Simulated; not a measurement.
A set of 12 reactions (substitution), with CCSD(T)/CBS values in kJ/mol:

| reaction | ΔE |
| --- | --- |
| `C/C=C(\O)Cl` + NH₃ → `C/C=C(\N)Cl` + H₂O | -15.9 |
| `[CH3][Al]([CH3])[CH2]S` + H–F → `[CH3][Al]([CH3])[CH2]F` + H₂S | 83.8 |
| `COC(C)OC` + `C[O][Ge][SH]` → `C[O][Ge][S]C` + `COCOC` | 20.7 |
| `C[O][Mg][Br]` + `OC(O)[SeH]` → `COC(O)[SeH]` + `[OH][Mg][Br]` | -18.2 |
| `C=C=COC` + `CC(O)(O)F` → `COC(C)(O)F` + `C=C=CO` | 14.2 |
| `[CH3][AlH][Br]` + `O[SiH](F)[TeH]` → `C[Te][SiH](O)F` + `[AlH2][Br]` | 44.2 |
| `CC(F)[SiH3]` + `BO` → `BOC(C)[SiH3]` + H–F | -9.2 |
| `CC(F)[SiH3]` + H₂Te → `CC([SiH3])[TeH]` + H–F | -73.9 |
| `C=COCO` + `C=CCN[SiH3]` → `C=CCN([SiH3])C=C` + `OCO` | -32.5 |
| `CCB(O)OC` + `CBS` → `CBSCC` + `COBO` | 40.6 |
| `CC[C@@H](C)[C@H](C)CC` + `OCC=S` → `COCC=S` + `CCCC(C)CC` | 55.2 |
| `CCOBO` + `N1[SiH2][AsH]1` → `C[As]1N[SiH2]1` + `COBO` | -2.9 |

Computed with an electronic-structure code on PBE0-D4/def2-TZVP structures; ΔE is electronic, products minus reactants. CCSD(T)/CBS is the MP2 limit (def2-TZVPP, def2-QZVPP) plus CCSD(T) − MP2 in def2-TZVPP, frozen cores. This one scheme is used for every species. Double bonds are as drawn, so ΔE can hold a change between cis and trans. DFT in def2-TZVPP. B3LYP here is the variant with VWN-RPA as its local correlation; programs differ in this. Elements past krypton have def2 core potentials. For As, Br, Ge, Mg, Se, Te outer-core shells are correlated without core-valence functions, which leaves a few kJ/mol of doubt a bond. Scalar relativity is left out up to krypton. Each species was taken in one conformer, which may not be the lowest. Close contacts that the SMILES don't draw, and that count in the energies: S···Al 2.52 Å in `[CH3][Al]([CH3])[CH2]S`.

Q: Give the mean, mean absolute and largest difference (level minus CCSD(T)/CBS, kJ/mol) for: PBE-D4, PBE0-D4, B3LYP-D4, ωB97X-V, B2PLYP, r2SCAN, B3LYP, HF/def2-TZVPP, MP2/def2-TZVPP, CCSD/def2-TZVPP, CCSD(T)/def2-TZVPP, MP2/def2-QZVPP, HF/CBS(def2), MP2/CBS(def2). (Best estimate.)

A: the program gave:
```tsv
level	mean	mean absolute	largest
PBE-D4	3.0	5.5	19.6
PBE0-D4	3.1	4.0	16.5
B3LYP-D4	1.4	6.4	24.3
ωB97X-V	3.2	6.9	29.7
B2PLYP	2.0	7.3	23.8
r2SCAN	5.5	7.0	27.9
B3LYP	3.7	12.6	41.1
HF/def2-TZVPP	3.7	15.6	49.0
MP2/def2-TZVPP	-1.2	4.6	-11.7
CCSD/def2-TZVPP	1.8	4.5	15.4
CCSD(T)/def2-TZVPP	1.2	2.4	9.5
MP2/def2-QZVPP	-1.9	5.6	-17.5
HF/CBS(def2)	3.4	15.6	48.0
MP2/CBS(def2)	-2.4	6.5	-21.2
```

The largest T1 diagnostic in the set is 0.016, for `OCC=S` (customary mark 0.02).

CCSD(T)/CBS is a level of theory with its own doubt, and the functionals carry their triple-zeta basis error, so these figures describe this set and don't rank the functionals.

Wall-clock times of runs on species here (2 to 26 atoms): PBE-D4/def2-TZVPP single point (44 runs), 0.2 to 7.5 s each on 2 to 6 threads, plus one NVIDIA H100 GPU for 6 of the runs; CCSD(T)/def2-QZVPP single point (9 runs), 0.75 to 37 s each on 2 threads, plus one NVIDIA H100 GPU for 3 of the runs; MP2/def2-QZVPP single point (35 runs), 2.9 to 49 s each on 2 to 6 threads, plus one NVIDIA H100 GPU for 6 of the runs; PBE0-D4/def2-TZVP vibrational analysis (28 runs), 0.8 s to 5.2 min each on 2 to 4 threads, plus one NVIDIA H100 GPU for one of the runs. They ran on various AMD EPYC, Arm Neoverse and Intel Xeon processors (where recorded). Some hosts and some GPUs were shared, and the program was a development build.
